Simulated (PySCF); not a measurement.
Here is a job for PySCF.
```python
from pyscf import gto, scf, dft

mol = gto.Mole()
mol.atom = '''
    C    -1.76238477   -0.01833772    0.07881161
    I     0.28516808    0.00308136   -0.00770438
    H    -2.28046389    0.90745591   -0.05339585
    H    -2.25913562   -0.96074191   -0.01114158
'''
mol.basis = '6-311g**'
mol.charge = 2
mol.spin = 1
mol.verbose = 4
mol.build()

mf = dft.ROKS(mol)
mf.xc = 'blyp'
mf.kernel()
```

Question: What total energy does PySCF with BLYP/6-311G** give?

Answer: -13915.682802 Ry

Question: Predict the nuclear repulsion energy at this geometry.

Answer: 108.9469 Eh

The total energy belongs to the state on which the SCF converged, which isn't shown to be the lowest. The nuclear repulsion depends only on the nuclei and their positions.
